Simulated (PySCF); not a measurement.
Compound: C7H9N2 (doublet state).
Numbering: `[CH2:1][NH:2][c:3]1[cH:4][cH:5][c:6]([NH2:7])[cH:8][cH:9]1` (hydrogens: H10, H11 on C1; H12 on N2; H13 on C4; H14 on C5; H15, H16 on N7; H17 on C8; H18 on C9)

Cartesian coordinates in Å at the GFN2-xTB level; atoms count from 1:
```xyz
18
C7H9N2 angstrom
C      3.2749    0.1283   -0.4922
N      2.2741   -0.3457    0.2958
C      0.9230   -0.1847    0.1657
C      0.3291    0.5455   -0.8777
C     -1.0386    0.6704   -0.9543
C     -1.8754    0.0800   -0.0051
N     -3.2582    0.1448   -0.1358
C     -1.2890   -0.6437    1.0366
C      0.0762   -0.7741    1.1212
H      4.2809   -0.1386   -0.2490
H      3.0515    0.6843   -1.3755
H      2.5632   -0.8877    1.0988
H      0.9457    1.0164   -1.6256
H     -1.4791    1.2360   -1.7637
H     -3.5996    0.9188   -0.6849
H     -3.7772   -0.0005    0.7166
H     -1.9217   -1.1052    1.7818
H      0.5116   -1.3378    1.9357
```

The hyperfine couplings belong to this conformer and change with its torsions.

Computed, not measured: UKS B3LYP, pcH-1 on C H N, non-relativistic, mean-field spin-orbit, GIAO (PySCF). The structure is a single GFN2-xTB conformer in the gas phase; no vibrational or solvent corrections. A GFN2-xTB geometry isn't a minimum of the functional, and hyperfine couplings can be far from their values at a DFT geometry. No stability test was run, so a lower SCF solution isn't excluded.

Task: Give the principal g shifts and their parts.

Result: 
```tsv
Δg (ppm)	1	2	3
relativistic mass correction	-169	-169	-169
gauge correction	0	43	30
orbital Zeeman/spin–orbit	-3	625	1120
total	-172	500	982
```

So g = 2.00215, 2.00282, 2.00330 and g_iso = 2.00276; the tensor is rhombic: the two nearest values differ by 42 % of g3 − g1. Axes: g2 points within 4° of the C1–N2 bond.

Task: How much does each term add to the isotropic shift?

Result: The orbital-Zeeman/spin–orbit term 581, the mass correction -169 and the gauge correction 24 ppm, for a total of 436 ppm. The orbital-Zeeman/spin–orbit term is the largest in size. The mass correction is the same along every axis, so the anisotropy comes from the other two: their spans along these axes are 43 (gauge) and 1124 ppm (orbital Zeeman/spin–orbit).

Task: At 9.653 GHz, how far is the centre of the isotropic spectrum from where a free electron (g = 2.002319) resonates?

Result: B = hν/(g μB) with μB/h = 13.99624 MHz/mT gives 344.44 mT for the free electron and 344.37 mT at g_iso, 0.08 mT lower.

Task: What effective moment and Curie constant follow for a powder?

Result: With the mean of g² = 4.0110 and S(S+1) = 0.75: μ_eff = √(⟨g²⟩S(S+1)) = 1.734 μB and χT = 0.12505·⟨g²⟩·S(S+1) = 0.376 cm³ K/mol (cgs; spin-Hamiltonian part alone).

Task: In a frozen sample, at which fields do the three g values resonate at 9.5, 34, 94 and 263 GHz (hyperfine left aside), and which band first spreads them over more than twice a line width of 0.3 mT?

Result: 
| band | GHz | B(g3) mT | B(g2) mT | B(g1) mT | spread mT |
| --- | --- | --- | --- | --- | --- |
| X | 9.5 | 338.82 | 338.90 | 339.01 | 0.20 |
| Q | 34.0 | 1212.61 | 1212.90 | 1213.31 | 0.70 |
| W | 94.0 | 3352.51 | 3353.32 | 3354.44 | 1.93 |
| J | 263.0 | 9379.90 | 9382.15 | 9385.30 | 5.41 |

The spread grows in proportion to the frequency. Q band is the first where it exceeds 0.6 mT.

The largest Mulliken spin populations are on C1 (+0.81), N2 (+0.13), C4 (+0.12) and C6 (+0.09). No atom but C1 exceeds +0.15. The angles at C1 add up to 359.8°, so it is planar; its axial dipolar tensor and the negative couplings of its protons fit spin in a p orbital normal to that plane.

The HOMO–LUMO gaps are 3.33 eV among the α and 4.33 eV among the β orbitals.

Hardware: Arm Neoverse V2, one thread, on a shared host. Cost: 91 s wall (with the writing of density and orbital grids), 1.1 GiB resident at most.
